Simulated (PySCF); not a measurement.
# Levels of Sg⁷⁷⁺ from EOM-EA-GCCSD

Reference: closed-shell Sg⁷⁸⁺, [Ar] 3d10; one electron is added. Calculated with PySCF 2.14, two-component X2C-1e with screened spin-orbit coupling, an even-tempered Gaussian basis (17 s from 11 bohr⁻², ratio 2.6; 15 p from 14 bohr⁻², ratio 2.6; 10 d from 14 bohr⁻², ratio 2.6; 5 f from 15 bohr⁻², ratio 2.8); frozen [Ar]; the 90 highest virtual spinors dropped; of the others 70 kept and the rest restored at second order. No Breit or QED terms. Binding energies in eV.

```
level  Koopmans  second order  EOM-CCSD
4s1/2    6950.7        6952.4    6952.4
4p1/2    6759.1        6760.9    6760.9
4p3/2    6028.1        6029.5    6029.5
```

Electric-dipole lines between these computed levels:

| lower | upper | ΔE (eV) | vacuum wavelength (nm) |
| --- | --- | --- | --- |
| 4s1/2 | 4p1/2 | 191.51 | 6.474 |
| 4s1/2 | 4p3/2 | 922.88 | 1.343 |

For comparison, the ionisation energy of Sg⁷⁷⁺ is 6950 ± 120 eV (theoretical estimate listed by NIST; NIST Atomic Spectra Database, ionization energies).

Cost: the PySCF run behind this took 13 s of wall time on one thread of Arm Neoverse V1. The host was shared with other jobs. Work shared with other runs, such as the integrals, isn't counted.
